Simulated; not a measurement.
`C[N](C)[Zn][OH]` + HBr → `C[N](C)[Zn][Br]` + H₂O  (ligand exchange at a Zn–O bond)

Isolated molecules relaxed with PBE0-D4/def2-TZVP; ΔE leaves out vibrations. CCSD(T)/CBS adds triple-zeta CCSD(T) − MP2 to the extrapolated MP2 energy (def2 sets, frozen cores). This one scheme is used for every species. DFT in def2-TZVPP. HSE06 is defined as in plane-wave codes. For Br outer-core shells are correlated without core-valence functions, which leaves a few kJ/mol of doubt a bond. Scalar relativity is left out up to krypton. One conformer a species, not always the lowest.

```csv
level,ΔE (kJ/mol),difference from CCSD(T)/CBS
LDA (SPW92),-98.9,18.3
PBE-D4,-103.9,13.3
revPBE-D4,-103.0,14.2
BLYP-D4,-97.4,19.8
r2SCAN-D4,-109.1,8.1
r2SCANh-D4,-113.9,3.3
HSE06-D4,-118.0,-0.8
BHLYP-D4,-123.4,-6.2
ωB97X-V,-111.2,6.0
B2PLYP,-107.8,9.4
revPBE,-104.1,13.1
r2SCAN0,-120.1,-2.9
HSE06,-117.0,0.2
HF/def2-TZVPP,-139.0,-21.8
CCSD/def2-TZVPP,-111.9,5.3
HF/def2-QZVPP,-137.7,-20.5
CCSD(T)/CBS,-117.2,0
```

Problem. What do rigid-rotor, harmonic-oscillator terms from PBE0-D4/def2-TZVP frequencies (298.15 K, 1 bar) make of the CCSD(T)/CBS value? (Estimate.)

Solution. The program gave: ΔZPE = +8.5 kJ/mol, ΔH = -107.8 kJ/mol, ΔS = 0 J/(mol·K), ΔG = -107.8 kJ/mol.

Largest T1 diagnostic among the species: 0.016.

From r2SCAN to r2SCAN0 (25 % exact exchange), in def2-TZVPP and without D4, ΔE moves by −11.3 kJ/mol. In def2-TZVPP, CCSD(T) changes the Hartree–Fock value by +30.4 kJ/mol (the triples alone add +3.3 kJ/mol) and MP2 by +30.6 kJ/mol.

CCSD(T)/CBS has its own doubt, a few kJ/mol and more with outer-core shells, so smaller differences from it don't rank the levels.

Wall-clock times of runs on species here (2 to 12 atoms): CCSD(T)/def2-TZVPP single point (2 runs), 0.3 to 0.89 s each on 2 threads; PBE0-D4/def2-TZVP vibrational analysis (4 runs), 0.8 s to 6.3 min each on 2 to 4 threads, plus one NVIDIA H100 GPU for one of the runs. They ran on AMD EPYC 7R13 or Arm Neoverse V1 (where recorded). Some hosts and some GPUs were shared with other jobs. The program was a development build.
